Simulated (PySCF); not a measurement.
Germanium monoselenide, GeSe.
Atom-mapped SMILES: `[Ge-:1]#[Se+:2]`

Geometry (PBE0-D3(BJ)/def2-SVP, Å), atoms numbered from 1 in this order:
```
atom  x, y, z in Å
Ge1    1.0947   -0.0868    0.0101
Se2   -1.0450   -0.0009   -0.0323
```

Computed at PBE0/pcSseg-1 (PySCF, non-relativistic), with Q(73Ge) = −0.196 b: Ge1, 73Ge (I = 9/2): χzz = 179.8 MHz, η = 0.000.

Q: Where would the pure quadrupole (NQR) lines of 73Ge at Ge1 fall for the rigid, isolated species?

A: From the eigenvalues of H = χ/[4I(2I − 1)] × [3Iz² − I(I + 1) + η(Ix² − Iy²)], steps between neighbouring levels, labelled as for η = 0: ±1/2↔±3/2 7.491 MHz, ±3/2↔±5/2 14.98 MHz, ±5/2↔±7/2 22.47 MHz, ±7/2↔±9/2 29.96 MHz (germanium bonded to Se).

In a crystal, neighbours and librations shift these lines. The calculation is non-relativistic, for germanium and selenium too. With so small a basis the couplings can be 20 % off.

These values come from a run that also computed NMR shieldings. The run took 2.7 s of wall time on an Arm Neoverse V2 with one thread, no GPU, on a shared host, and the process peaked at 0.36 GiB of memory.
